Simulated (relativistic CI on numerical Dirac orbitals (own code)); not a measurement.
**Sensitivity of the levels of Mt LIII to α and to the nuclear radius**

Method of calculation: Dirac-Coulomb-Breit CI, KLI orbitals optimised for each configuration, derivatives by finite differences, unscaled Slater integrals, QED left out (own radial code, finite nucleus).

CI space (outside the closed core [Ar] 3d10): 4s²4p⁶4d¹⁰4f¹¹, 4s²4p⁶4d⁹4f¹², 4s²4p⁶4d¹⁰4f¹⁰5s, 4s²4p⁶4d⁸4f¹³, 4s²4p⁶4d¹⁰4f⁹5s², 4s²4p⁵4d¹⁰4f¹², 4s²4p⁴4d¹⁰4f¹³, 4s4p⁶4d¹⁰4f¹². Levels of other configurations are missing.

With x = (α/α₀)² − 1 an excitation energy changes as ω = ω₀ + qx; K = 2q/ω₀ is the relative enhancement. Terms are leading LS components, so labels can repeat. The field-shift factor is F = δν/δ⟨r²⟩ for the transition from the lowest level.

Lowest level 4s²4p⁶4d¹⁰4f¹¹ ⁴I°15/2.

| Level | ω₀ (cm⁻¹) | q (cm⁻¹) | F (GHz/fm²) |
| --- | --- | --- | --- |
| 4s²4p⁶4d¹⁰4f¹¹ ²G°9/2 | 45786 | -476.7 | 2.37 |
| 4s²4p⁶4d¹⁰4f¹¹ ²H°11/2 | 66138 | 2442 | 4.61 |
| 4s²4p⁶4d¹⁰4f¹¹ ²P°3/2 | 75849 | 1779 | 4.83 |
| 4s²4p⁶4d¹⁰4f¹¹ ²D°5/2 | 136127 | 7967 | 10.3 |
| 4s²4p⁶4d¹⁰4f¹¹ ²F°7/2 | 169073 | 13090 | 14.2 |
| 4s²4p⁶4d¹⁰4f¹¹ ⁴I°13/2 | 253354 | 247200 | 80.1 |
| 4s²4p⁶4d¹⁰4f¹¹ ²H°9/2 | 297437 | 248700 | 83 |
| 4s²4p⁶4d¹⁰4f¹¹ ⁴G°11/2 | 309376 | 246500 | 83.5 |
| 4s²4p⁶4d¹⁰4f¹¹ ⁴F°7/2 | 313740 | 248600 | 84 |
| 4s²4p⁶4d¹⁰4f¹¹ ²K°15/2 | 320443 | 237600 | 82.3 |
| 4s²4p⁶4d¹⁰4f¹¹ ⁴S°3/2 | 321524 | 251000 | 84.8 |
| 4s²4p⁶4d¹⁰4f¹¹ ⁴G°9/2 | 343345 | 251100 | 86.5 |
| 4s²4p⁶4d¹⁰4f¹¹ ²D°5/2 | 349867 | 246200 | 85.6 |
| 4s²4p⁶4d¹⁰4f¹¹ ²P°1/2 | 364140 | 250200 | 87.3 |
| 4s²4p⁶4d¹⁰4f¹¹ ²I°13/2 | 370890 | 243400 | 86.9 |
| 4s²4p⁶4d¹⁰4f¹¹ ²I°11/2 | 378718 | 240600 | 86.6 |
| 4s²4p⁶4d¹⁰4f¹¹ ²L°17/2 | 387035 | 236300 | 86.6 |
| 4s²4p⁶4d¹⁰4f¹¹ ⁴D°3/2 | 389576 | 251100 | 89.5 |
| 4s²4p⁶4d¹⁰4f¹¹ ⁴D°7/2 | 395659 | 256200 | 91.1 |
| 4s²4p⁶4d¹⁰4f¹¹ ²F°5/2 | 395887 | 253800 | 90.6 |
| 4s²4p⁶4d¹⁰4f¹¹ ²H°9/2 | 439959 | 251600 | 93.2 |
| 4s²4p⁶4d¹⁰4f¹¹ ²G°7/2 | 488964 | 249700 | 95.7 |
| 4s²4p⁶4d¹⁰4f¹¹ ⁴I°11/2 | 531425 | 491100 | 161 |

At this charge energies of transitions that change n are usually good to better than 1 %, and those within a shell (Δn = 0) to a few per cent.

Problem. Which transition from the lowest level has the largest |K|?

Solution. 4s²4p⁶4d¹⁰4f¹¹ ⁴I°13/2 at 253354 cm⁻¹, K = 1.95.
